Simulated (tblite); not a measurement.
C5H7F2NOSi.
Numbering: `[N:1]#[C:2][Si@@H:3]1[CH2:4][C@@H:5]([F:6])[O:7][CH2:8][C@@H:9]1[F:10]` (hydrogens: H11 on Si3; H12, H13 on C4; H14 on C5; H15, H16 on C8; H17 on C9)

Computed with GFN2-xTB (tblite), gas phase: L-BFGS steps from a force-field or distance-geometry start until the largest atomic force falls under 0.01 eV/Å.

Step 50: E = -881.7183 eV
```
atom  x, y, z in Å  |  force x, y, z in eV/Å
N1      3.5372    1.7102    0.0560   -0.008  -0.008   0.066
C2      2.5684    1.1826    0.3618    0.072   0.042  -0.044
Si3     0.9915    0.2914    0.8008   -0.038   0.025   0.018
C4      0.8600   -1.2230   -0.3389    0.014   0.036   0.032
C5     -0.6167   -1.5703   -0.4811    0.021   0.003  -0.032
F6     -1.1084   -1.9226    0.7697    0.030  -0.016  -0.011
O7     -1.3921   -0.5735   -1.0233    0.012   0.029  -0.041
C8     -1.6732    0.5542   -0.2115   -0.044   0.018   0.005
C9     -0.4796    1.3958    0.2322   -0.020  -0.015  -0.020
F10    -0.0639    2.1944   -0.8266   -0.027  -0.014   0.020
H11     0.8789    0.0180    2.2323    0.028  -0.030   0.014
H12     1.3998   -2.0902    0.0375   -0.027  -0.005   0.015
H13     1.2412   -0.9982   -1.3359   -0.008  -0.015  -0.003
H14    -0.7653   -2.4440   -1.1293   -0.027  -0.061   0.000
H15    -2.2236    0.2344    0.6807    0.004  -0.003   0.047
H16    -2.3276    1.1623   -0.8391   -0.049   0.020   0.001
H17    -0.8338    2.0906    1.0048    0.067  -0.005  -0.068
```

Step 51: E = -881.7194 eV
```
atom  x, y, z in Å  |  force x, y, z in eV/Å
N1      3.5429    1.7109    0.0827   -0.026  -0.016   0.067
C2      2.5705    1.1826    0.3761    0.092   0.052  -0.043
Si3     0.9910    0.2897    0.8009   -0.029  -0.004   0.029
C4      0.8603   -1.2155   -0.3509    0.004  -0.014   0.009
C5     -0.6173   -1.5704   -0.4743    0.017   0.008  -0.040
F6     -1.0960   -1.9081    0.7875    0.045  -0.005  -0.071
O7     -1.3982   -0.5796   -1.0218    0.007   0.029   0.050
C8     -1.6750    0.5512   -0.2116   -0.052   0.029  -0.007
C9     -0.4779    1.3909    0.2263   -0.037   0.012  -0.029
F10    -0.0566    2.1790   -0.8383   -0.029  -0.011   0.001
H11     0.8706    0.0059    2.2308    0.031  -0.025  -0.008
H12     1.4103   -2.0829    0.0119   -0.034   0.015   0.010
H13     1.2240   -0.9840   -1.3543   -0.013  -0.008   0.045
H14    -0.7716   -2.4516   -1.1114   -0.018  -0.053   0.020
H15    -2.2234    0.2375    0.6855    0.020  -0.006   0.003
H16    -2.3289    1.1612   -0.8389   -0.044   0.002   0.009
H17    -0.8317    2.0951    0.9898    0.067  -0.005  -0.044
```

Step 52: E = -881.7204 eV
```
atom  x, y, z in Å  |  force x, y, z in eV/Å
N1      3.5458    1.7110    0.0887    0.019   0.011   0.046
C2      2.5711    1.1843    0.3753    0.044   0.024  -0.017
Si3     0.9918    0.2911    0.8011   -0.021  -0.011   0.023
C4      0.8591   -1.2123   -0.3511   -0.016  -0.009   0.010
C5     -0.6164   -1.5687   -0.4756   -0.012   0.018  -0.041
F6     -1.0940   -1.9057    0.7853    0.018  -0.014  -0.031
O7     -1.3979   -0.5783   -1.0239   -0.022   0.024   0.059
C8     -1.6773    0.5499   -0.2109   -0.043   0.028  -0.004
C9     -0.4785    1.3874    0.2259   -0.047   0.027  -0.031
F10    -0.0557    2.1725   -0.8388   -0.014   0.008  -0.050
H11     0.8755    0.0043    2.2303    0.028  -0.024   0.001
H12     1.4056   -2.0785    0.0126    0.019  -0.050   0.041
H13     1.2212   -0.9869   -1.3541    0.023   0.026  -0.009
H14    -0.7703   -2.4514   -1.1105   -0.015  -0.051   0.004
H15    -2.2246    0.2356    0.6876    0.030  -0.010  -0.023
H16    -2.3318    1.1621   -0.8362   -0.035  -0.011   0.014
H17    -0.8305    2.0955    0.9844    0.044   0.014   0.011
```

Step 53: E = -881.7212 eV
```
atom  x, y, z in Å  |  force x, y, z in eV/Å
N1      3.5494    1.7118    0.1004    0.017   0.012   0.042
C2      2.5727    1.1851    0.3801    0.018   0.007  -0.002
Si3     0.9913    0.2901    0.8015   -0.003  -0.003   0.003
C4      0.8596   -1.2097   -0.3559   -0.018  -0.023  -0.007
C5     -0.6162   -1.5692   -0.4736   -0.014   0.009  -0.029
F6     -1.0862   -1.9045    0.7911    0.013  -0.006  -0.032
O7     -1.4023   -0.5810   -1.0200   -0.024   0.011   0.057
C8     -1.6802    0.5503   -0.2102   -0.022   0.018  -0.003
C9     -0.4785    1.3855    0.2229   -0.033   0.029  -0.028
F10    -0.0543    2.1663   -0.8444   -0.011   0.006  -0.062
H11     0.8714   -0.0018    2.2295    0.031  -0.019  -0.006
H12     1.4108   -2.0753    0.0038    0.006  -0.037   0.028
H13     1.2153   -0.9808   -1.3611    0.022   0.024   0.014
H14    -0.7732   -2.4554   -1.1042   -0.006  -0.023   0.006
H15    -2.2282    0.2400    0.6894    0.034  -0.011  -0.027
H16    -2.3327    1.1626   -0.8375   -0.036  -0.018   0.014
H17    -0.8258    2.0980    0.9782    0.026   0.023   0.032
```

**Question.** Estimate the geometry and energy of step 54. (The exact step hangs on the optimiser's Hessian estimate; all steps are aligned on step 53, rigid shifts and turns removed.)

**Answer.** E = -881.7222 eV, largest force 0.066 eV/Å
```
atom  x, y, z in Å  |  force x, y, z in eV/Å
N1      3.5546    1.7131    0.1181    0.012   0.011   0.036
C2      2.5752    1.1859    0.3871   -0.018  -0.013   0.019
Si3     0.9907    0.2887    0.8016    0.016   0.011  -0.034
C4      0.8601   -1.2067   -0.3626   -0.012  -0.028  -0.015
C5     -0.6159   -1.5695   -0.4714   -0.017  -0.009  -0.002
F6     -1.0743   -1.9033    0.7981   -0.002  -0.003  -0.011
O7     -1.4101   -0.5852   -1.0127   -0.017  -0.010   0.018
C8     -1.6844    0.5514   -0.2089    0.011   0.005   0.000
C9     -0.4790    1.3838    0.2177    0.002   0.029  -0.012
F10    -0.0543    2.1581   -0.8543   -0.005  -0.001  -0.066
H11     0.8668   -0.0113    2.2280    0.031  -0.010  -0.015
H12     1.4171   -2.0721   -0.0084   -0.014  -0.014   0.011
H13     1.2079   -0.9726   -1.3697    0.026   0.021   0.028
H14    -0.7758   -2.4607   -1.0954   -0.002   0.014  -0.003
H15    -2.2327    0.2470    0.6920    0.029  -0.011  -0.012
H16    -2.3340    1.1634   -0.8392   -0.042  -0.024   0.011
H17    -0.8190    2.1020    0.9700    0.004   0.032   0.046
```

The energy changes by -0.0010 eV. The first-order estimate −F·Δx gives -0.0015 eV and the mean of the old and new forces, exact on a quadratic surface, -0.0010 eV. The step makes an angle of 78° with the force vector and moves no atom by more than 0.019 Å.

The cost below is that of the whole relaxation. The run took 0.63 s of wall time on an Intel Xeon 6975P-C with one thread, shared host with 192 logical CPUs at a one-minute load of 51.
